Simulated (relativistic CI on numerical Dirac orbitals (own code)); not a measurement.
**Rg XC: q coefficients and field-shift factors**

Calculated at this level of theory: Dirac-Coulomb-Breit CI, separate exchange-only KLI orbitals for each configuration, derivatives by finite differences, unscaled Slater integrals, QED left out (own radial code, finite nucleus).

Configurations in the expansion (outside the closed core [Ne] 3s2): 3p⁶3d⁴, 3p⁵3d⁵, 3p⁴3d⁶, 3p⁶3d³4p, 3p⁶3d²4s², 3p⁶3d²4s4p. Levels of other configurations are missing.

With x = (α/α₀)² − 1 an excitation energy changes as ω = ω₀ + qx; K = 2q/ω₀ is the relative enhancement. Terms are leading LS components, so labels can repeat. The field-shift factor is F = δν/δ⟨r²⟩ for the transition from the lowest level.

Lowest level 3p⁶3d⁴ ³P0.

```tsv
Level	ω₀ (cm⁻¹)	q (cm⁻¹)	F (GHz/fm²)
3p⁶3d⁴ ⁵D1	3771175	4.074e+06	1010
3p⁶3d⁴ ¹G4	3897654	4.017e+06	1010
3p⁶3d⁴ ¹D2	3987127	4.061e+06	1020
3p⁶3d⁴ ³F3	4024698	4.057e+06	1020
3p⁶3d⁴ ⁵D2	7643311	8.148e+06	2020
3p⁶3d⁴ ⁵D0	7665849	8.167e+06	2020
3p⁶3d⁴ ³H4	7674119	8.113e+06	2020
3p⁶3d⁴ ⁵D3	7720421	8.139e+06	2020
3p⁶3d⁴ ³H5	7725302	8.08e+06	2020
3p⁶3d⁴ ¹I6	7741398	8.042e+06	2020
3p⁶3d⁴ ³F3	7855575	8.116e+06	2030
3p⁶3d⁴ ³D1	7857229	8.154e+06	2030
3p⁶3d⁴ ³G4	7860701	8.093e+06	2030
```

At this charge energies of transitions that change n are usually good to better than 1 %, and those within a shell (Δn = 0) to a few per cent.

Which transition from the lowest level has the largest |K|?

3p⁶3d⁴ ⁵D1 at 3771175 cm⁻¹, K = 2.16.
